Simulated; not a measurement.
Reactions of `B[SiH2]C(F)Cl`.

Computed with an electronic-structure code on PBE0-D4/def2-TZVP structures; ΔE is electronic, products minus reactants. CCSD(T)/CBS is the MP2 limit (def2-TZVPP, def2-QZVPP) plus CCSD(T) − MP2 in def2-TZVPP, frozen cores. This one scheme is used for every species. Each species was taken in one conformer, which may not be the lowest.

Q: Order these by ΔE at CCSD(T)/CBS, lowest first. (Estimate.)
A. `B[SiH2]C(F)Cl` → `B[Si](C)(F)Cl`
B. `B[SiH2]C(F)Cl` + `CN1C[SiH2]1` → `C[SiH2]C(F)Cl` + `BN1C[SiH2]1`
C. `B[SiH2]C(F)Cl` + SiH₄ → `B[SiH2][SiH3]` + `FCCl`
D. `B[SiH2]C(F)Cl` + `CO[SiH2]C` → `B[SiH2]OC` + `C[SiH2]C(F)Cl`
E. `B[SiH2]C(F)Cl` + H–F → `F[SiH2]C(F)Cl` + BH₃
F. `B[SiH2]C(F)Cl` → `BC[SiH](F)Cl`
G. `B[SiH2]C(F)Cl` + `CB(C)F` → `BB(C)F` + `C[SiH2]C(F)Cl`
H. `B[SiH2]C(F)Cl` + HCl → `B[SiH2]Cl` + `FCCl`

A: F (-4.77 eV), A (-4.35 eV), B (-2.49 eV), E (-1.48 eV), H (-1.17 eV), C (-0.30 eV), D (+0.02 eV), G (+0.11 eV).

Largest T1 diagnostic: 0.014, for `B[SiH2][SiH3]`.

Wall times of runs on species here: PBE0-D4/def2-TZVP vibrational analysis (15 runs), 1.2 s to 2.8 min each. They ran on 2 to 4 threads of various AMD EPYC, Arm Neoverse and Intel Xeon processors (where recorded). Some shared hosts; development build.
